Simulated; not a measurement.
Problem. Species: Th8+. Configuration: [Hg] 6p2. All-electron calculation, scalar-relativistic Kohn-Sham, LDA (Slater exchange, VWN5 correlation), spin-polarised, spherical densities, finite nucleus; open shells are filled with parallel spins first (spin-orbit coupling, left out, can overturn this in heavy ions); Fermi nuclear charge, rms radius 5.7848 fm. Program: a radial shooting solver on a logarithmic mesh with Libxc functionals. Some entries of the table are withheld. Estimate them.

| orbital | occ. | eigenvalue (eV) | <r^2> (bohr^2) | r(max) (bohr) |
|---|---|---|---|---|
| 1s up | 1 | -109925.4 | 0.0002789 | 0.008461 |
| 1s down | 1 | -109925.3 | 0.0002789 | 0.008461 |
| 2s up | 1 | -20466.60 | 0.004178 | 0.05000 |
| 2s down | 1 | -20466.54 | 0.004178 | 0.05000 |
| 2p up | 3 | -17163.53 | 0.003691 | 0.04244 |
| 2p down | 3 | -17163.44 | 0.003691 | 0.04244 |
| 3s up | 1 | -5201.489 | 0.02677 | 0.1413 |
| 3s down | 1 | -5201.417 | 0.02677 | 0.1413 |
| 3p up | 3 | -4278.721 | 0.02845 | 0.1435 |
| 3p down | 3 | -4278.643 | 0.02845 | 0.1435 |
| 3d up | 5 | -3446.481 | 0.02364 | 0.1171 |
| 3d down | 5 | -3446.408 | 0.02364 | 0.1171 |
| 4s up | 1 | -1378.220 | 0.1243 | 0.3151 |
| 4s down | 1 | -1378.110 | 0.1243 | 0.3151 |
| 4p up | 3 | -1076.193 | 0.1444 | 0.3357 |
| 4p down | 3 | -1076.075 | 0.1444 | 0.3357 |
| 4d up | 5 | -761.8824 | 0.1582 | 0.3391 |
| 4d down | 5 | -761.7551 | 0.1581 | 0.3391 |
| 4f up | 7 | -425.1529 | 0.1607 | 0.2958 |
| 4f down | 7 | -425.0213 | 0.1606 | 0.2957 |
| 5s up | 1 | -377.1396 | 0.5408 | 0.6587 |
| 5s down | 1 | -376.8616 | 0.5405 | 0.6588 |
| 5p up | 3 | -284.3056 | 0.6851 | 0.7310 |
| 5p down | 3 | -283.9852 | 0.6837 | 0.7310 |
| 5d up | 5 | -183.8788 | 0.9530 | 0.8309 |
| 5d down | 5 | -183.3573 | 0.9461 | 0.8303 |
| 6s up | 1 | -133.5949 | 2.306 | 1.373 |
| 6s down | 1 | -131.7660 | 2.290 | 1.366 |
| 6p up | 2 | (1) | 3.038 | 1.576 |
| 6p down | 0 | (2) | 3.039 | 1.570 |

Solution. 
(1) 6p up eigenvalue (eV): -106.9626
(2) 6p down eigenvalue (eV): -104.8885

The calculation behind this took 0.3 s (wall time) on one thread (processor not recorded).
